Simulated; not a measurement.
Consider the ligand exchange at the Sn–N bond: `[NH2][Sn][N]([SiH3])[SiH3]` + CH₃SH → `C[S][Sn][NH2]` + `[SiH3]N[SiH3]`.

Computed with an electronic-structure code on PBE0-D4/def2-TZVP structures; ΔE is electronic, products minus reactants. CBS: MP2 limit from def2 TZ/QZ plus the TZ coupled-cluster correction, frozen cores. This one scheme is used for every species. Functionals use def2-TZVPP. def2 core potentials past Kr. For Sn outer-core shells are correlated without core-valence functions, which leaves a few kJ/mol of doubt a bond. Each species was taken in one conformer, which may not be the lowest.

Problem. Is it downhill or uphill in electronic energy at CCSD(T)/CBS, and by how much? (An estimate is asked.)

Solution. Computed: Downhill: ΔE = -33.2 kJ/mol.

Problem. What do these levels give: ωB97M-V, B2PLYP, PBE0, MP2/def2-TZVPP, HF/def2-QZVPP, HF/CBS(def2)? (An estimate is asked.)

Solution. The program gave: ωB97M-V -37.3, B2PLYP -41.2, PBE0 -47.6, MP2/def2-TZVPP -30.3, HF/def2-QZVPP -47.3, HF/CBS(def2) -47.1 kJ/mol.

Largest T1 diagnostic among the species: 0.016.

The D4 term adds +8.9 kJ/mol with B3LYP and +4.9 kJ/mol with PBE0; it sums over pairs of atoms, weighted by their polarisabilities, and B3LYP, whose exchange is more repulsive, gets the larger term. In def2-TZVPP, CCSD(T) changes the Hartree–Fock value by +18.1 kJ/mol (the triples alone add +1.9 kJ/mol) and MP2 changes it by +18.1 kJ/mol.

B3LYP here is the variant with VWN-RPA as its local correlation; programs differ in this.

Wall times of runs on species here (6 to 13 atoms): PBE0-D4/def2-TZVPP single point (4 runs), 0.35 to 7.5 s each on 2 to 4 threads, plus one NVIDIA H100 GPU for one of the runs; PBE0-D4/def2-TZVP vibrational analysis (3 runs), 7.5 s to 2.8 min each on 2 to 4 threads. They ran on various AMD EPYC, Arm Neoverse and Intel Xeon processors (where recorded). Some hosts and some GPUs were shared, and the program was a development build.
